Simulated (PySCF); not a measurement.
C₄H₃O (SMILES [c]1ccco1), doublet, geometry from GFN2-xTB. Base run: PBE0/STO-3G run with PySCF.

Geometry (Å):
```xyz
8

O     -0.0041     0.0720     1.1778
C      0.0152     1.1115     0.3644
C     -0.0172    -1.0244     0.3857
C      0.0159     0.7767    -0.9444
C     -0.0058    -0.6516    -0.9235
H     -0.0338    -1.9815     0.8670
H      0.0294     1.4196    -1.7973
H     -0.0117    -1.2874    -1.7855
```
Charge 0, spin multiplicity 2.
Orbitals are unrestricted.
All else is at PySCF's defaults.
Base energy -226.16393 Eh.

Variants of this job, named by their change:

| change | ΔE vs base (mEh) | SCF cycles | <S^2> | outcome |
|---|---|---|---|---|
| base | 0.000 | 14 | 0.764 | converged |
| init_guess = huckel | 0.000 | 16 | 0.764 | converged |
| conv_tol = 1e-11 | 0.000 | 17 | 0.764 | converged |
| conv_tol_grad = 1e-7 | 0.000 | 21 | 0.764 | converged |
| init_guess = vsap | 0.000 | 13 | 0.764 | converged |
| diis = off (with mf.max_cycle = 100) | - | 100 | - | not converged |
| conv_tol = 1e-4 | 0.016 | 6 | 0.761 | converged |
| init_guess = atom | 0.000 | 14 | 0.764 | converged |
| DIIS = ADIIS | 0.000 | 23 | 0.764 | converged |
| conv_tol = 1e-7 | 0.000 | 11 | 0.764 | converged |
| diis = off; damp = 0.3 (with mf.diis_start_cycle = 200; with mf.max_cycle = 150) | 0.000 | 30 | 0.764 | converged |
| diis_space = 20 | 0.000 | 13 | 0.764 | converged |
| init_guess = sap | 0.000 | 16 | 0.764 | converged |

Open shells are given as the SCF converged; they aren't shown to be the lowest states, and a large step between rows can be another state.
